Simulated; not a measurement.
# Energy profile

The step: C₂H₈OSi (CC[SiH2]O) + H₂ → SiH₄O ([OH][SiH3]) + C₂H₆ (CC); bonds formed: Si1–H8, C2–H7; bonds broken: Si1–C2, H7–H8 (atoms numbered as in the saddle structure below).

Si1  (-0.675, 0.452, 0.903)
C2  (0.628, -0.710, -0.372)
C3  (0.740, 0.111, -1.644)
H4  (-1.735, 0.158, -0.134)
H5  (-0.224, 1.835, 0.623)
O6  (-1.560, 0.055, 2.243)
H7  (0.776, -0.246, 0.934)
H8  (0.641, 0.221, 1.932)
H9  (1.613, -1.127, -0.107)
H10  (-0.035, -1.573, -0.473)
H11  (1.432, 0.946, -1.514)
H12  (1.104, -0.495, -2.479)
H13  (-0.231, 0.522, -1.931)
H14  (-2.474, -0.149, 2.018)
(Å)

Electronic energies by CCSD(T) at an estimated basis limit (MP2 extrapolated from triple and quadruple zeta, plus CCSD(T) − MP2 in triple zeta), on PBE0-D4/def2-TZVP structures; C$_{2}$H$_{10}$OSi, singlet; no counterpoise correction. Basis: def2-TZVPP and def2-QZVPP; cores frozen in the correlated methods. Extrapolation: Hartree–Fock as exp(−7.88 √X), correlation as X^−2.97.

(1) Give the profile in eV, counted from the separated reactants. (To be estimated.)

The T1 diagnostic stays at or below 0.012.

Results:

(1) Computed:
| point | eV |
| --- | --- |
| separated: C$_{2}$H$_{8}$OSi (linked as [CH3][CH2][SiH2][OH]; Si1, C2, C3, H4, H5, O6, H9, H10, H11, H12, H13, H14; singlet) + H$_{2}$ (H7, H8; singlet) | 0.000 |
| start structure | -0.032 |
| saddle | 2.874 |
| end structure | -0.285 |
| separated: SiH$_{4}$O (linked as [OH][SiH3]; Si1, H4, H5, O6, H8, H14; singlet) + C$_{2}$H$_{6}$ (linked as [CH3][CH3]; C2, C3, H7, H9, H10, H11, H12, H13; singlet) | -0.224 |

For scale, one of the runs: CCSD(T)/def2-TZVPP, 275 basis functions, launched by `dft run in.yaml --threads 8 --pin off --events-out ev --progress --plain --max-ram 19148MiB`. Hardware: 8 CPU threads of an AMD EPYC 7R43, shared host. Wall time 69 s; peak host memory 7.5 GiB.
